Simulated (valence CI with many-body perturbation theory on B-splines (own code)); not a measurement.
Pa⁷⁶⁺: E2, M1 decay

Method: configuration interaction combined with many-body perturbation theory (CI+MBPT): five valence electrons over a frozen Dirac-Fock core [Ne], a basis of 11 s, 11 p, 10 d, 8 f, 5 g, 2 h functions for each j, with the one-electron correlation potential Σ1 (screened to all orders), the two-electron term Σ2, the three-electron term Σ3, Breit, model QED; selected single and double excitations, second order for the rest, scaled by the run's own slope (own B-spline code, finite nucleus).

No measured spectrum was set against this ion. As an estimate, large intervals hold to a few tenths of a per cent, small ones and those within an open d or f shell to about a per cent. Among the levels kept, up to 3300 cm⁻¹ of a level comes from second order outside the variational space, and about a tenth of that is noise between levels of different J, which matters for small intervals.

Lines 1 to 32 of 32 in falling wavelength, among levels below 23535 × 10³ cm⁻¹, chosen from the decays that carry over 1 % of a level's rate. Wavelengths and rates use the calculated energies. Electric multipoles are in the length gauge, E1 and E2 with the static RPA response of the core. S is in atomic units (e²a₀⁴ for E2 and M2, e²a₀⁶ for E3), for M1 in squared Bohr magnetons. Weak lines are less certain than strong ones. Lines between different terms over intervals too small for the method are left out, as are lines whose strength nearly cancels.

Levels are named by their leading jj configuration (3d3/2^4 stands for four electrons in 3d with j = 3/2), which in mixed levels can hold well under half, so a name can repeat and another be missing. Letters in brackets count levels of one name in rising energy.

```
λ vac (nm)                               Upper                               Lower  Type   A (s⁻¹)  S (a.u.)
     5.839      (3s^2 3p1/2 3p3/2 3d5/2) J=9/2      (3s^2 3p1/2 3p3/2 3d3/2) J=7/2    M1  5.44e+07  4.02e+00
     1.326          (3s^2 3p3/2^2 3d5/2) J=7/2  (3s^2 3p1/2 3p3/2 3d5/2) J=7/2 [b]    M1  7.34e+08  5.08e-01
     1.324          (3s^2 3p3/2^2 3d5/2) J=9/2  (3s^2 3p1/2 3p3/2 3d5/2) J=7/2 [b]    M1  2.28e+09  1.96e+00
     1.320  (3s^2 3p1/2 3p3/2 3d5/2) J=7/2 [a]          (3s^2 3p1/2^2 3d5/2) J=5/2    M1  4.69e+09  3.20e+00
     1.298      (3s^2 3p1/2 3p3/2 3d5/2) J=9/2          (3s^2 3p1/2^2 3d5/2) J=5/2    E2  2.15e+08  7.07e-04
     1.295  (3s^2 3p1/2 3p3/2 3d3/2) J=5/2 [a]          (3s^2 3p1/2^2 3d3/2) J=3/2    M1  2.60e+09  1.26e+00
     1.290          (3s^2 3p3/2^2 3d5/2) J=7/2  (3s^2 3p1/2 3p3/2 3d5/2) J=5/2 [a]    M1  3.92e+09  2.50e+00
     1.289          (3s^2 3p1/2 3p3/2^2) J=3/2          (3s^2 3p1/2^2 3p3/2) J=3/2    M1  8.03e+09  2.55e+00
     1.289          (3s^2 3p1/2 3p3/2^2) J=3/2          (3s^2 3p1/2^2 3p3/2) J=3/2    E2  1.19e+08  1.51e-04
     1.288  (3s^2 3p1/2 3p3/2 3d3/2) J=1/2 [a]          (3s^2 3p1/2^2 3d3/2) J=3/2    M1  5.07e+09  8.02e-01
     1.286      (3s^2 3p3/2^2 3d5/2) J=5/2 [a]  (3s^2 3p1/2 3p3/2 3d5/2) J=3/2 [b]    M1  2.90e+09  1.37e+00
     1.284                (3s^2 3p3/2^3) J=3/2          (3s^2 3p1/2 3p3/2^2) J=1/2    M1  2.00e+09  6.30e-01
     1.282          (3s^2 3p3/2^2 3d5/2) J=7/2      (3s^2 3p1/2 3p3/2 3d5/2) J=9/2    M1  9.45e+08  5.90e-01
     1.279          (3s^2 3p3/2^2 3d5/2) J=9/2      (3s^2 3p1/2 3p3/2 3d5/2) J=9/2    M1  3.34e+09  2.59e+00
     1.275      (3s^2 3p1/2 3p3/2 3d3/2) J=7/2          (3s^2 3p1/2^2 3d3/2) J=3/2    E2  2.52e+08  6.05e-04
     1.270          (3s^2 3p1/2 3p3/2^2) J=5/2          (3s^2 3p1/2^2 3p3/2) J=3/2    M1  1.35e+09  6.14e-01
     1.270          (3s^2 3p1/2 3p3/2^2) J=5/2          (3s^2 3p1/2^2 3p3/2) J=3/2    E2  4.30e+08  7.60e-04
     1.264          (3s^2 3p3/2^2 3d5/2) J=1/2  (3s^2 3p1/2 3p3/2 3d5/2) J=3/2 [a]    M1  7.38e+09  1.10e+00
     1.261          (3s^2 3p3/2^2 3d5/2) J=7/2  (3s^2 3p1/2 3p3/2 3d5/2) J=7/2 [a]    M1  2.58e+09  1.54e+00
     1.259          (3s^2 3p3/2^2 3d5/2) J=9/2  (3s^2 3p1/2 3p3/2 3d5/2) J=7/2 [a]    M1  2.60e+09  1.92e+00
     1.258                (3s^2 3p3/2^3) J=3/2          (3s^2 3p1/2 3p3/2^2) J=5/2    M1  2.12e+09  6.26e-01
     1.258                (3s^2 3p3/2^3) J=3/2          (3s^2 3p1/2 3p3/2^2) J=5/2    E2  6.85e+08  7.71e-04
     1.244          (3s^2 3p1/2 3p3/2^2) J=1/2          (3s^2 3p1/2^2 3p3/2) J=3/2    M1  4.29e+09  6.11e-01
     1.244          (3s^2 3p1/2 3p3/2^2) J=1/2          (3s^2 3p1/2^2 3p3/2) J=3/2    E2  3.38e+08  1.80e-04
     1.240                (3s^2 3p3/2^3) J=3/2          (3s^2 3p1/2 3p3/2^2) J=3/2    M1  8.56e+09  2.42e+00
     1.237      (3s^2 3p3/2^2 3d5/2) J=5/2 [a]  (3s^2 3p1/2 3p3/2 3d5/2) J=5/2 [a]    M1  5.73e+08  2.42e-01
     1.232      (3s^2 3p3/2^2 3d5/2) J=5/2 [a]  (3s^2 3p1/2 3p3/2 3d5/2) J=3/2 [a]    M1  7.36e+08  3.06e-01
     1.230      (3s^2 3p3/2^2 3d5/2) J=5/2 [a]      (3s^2 3p1/2 3p3/2 3d5/2) J=9/2    E2  3.30e+08  4.96e-04
     1.210      (3s^2 3p3/2^2 3d5/2) J=5/2 [a]  (3s^2 3p1/2 3p3/2 3d5/2) J=7/2 [a]    M1  4.54e+09  1.79e+00
    0.8157      (3s 3p1/2^2 3p3/2 3d3/2) J=7/2          (3s^2 3p1/2^2 3p3/2) J=3/2    E2  1.45e+09  3.74e-04
    0.8109          (3s 3p1/2^2 3d3/2^2) J=5/2          (3s^2 3p1/2^2 3d3/2) J=3/2    E2  3.09e+09  5.81e-04
    0.7962          (3s 3p1/2^2 3d3/2^2) J=1/2          (3s^2 3p1/2^2 3d3/2) J=3/2    E2  2.33e+09  1.33e-04
```

Cost: the calculation behind this needed 2.6 min (wall time) on one thread of Arm Neoverse V1. The host was shared, so the time is rough.
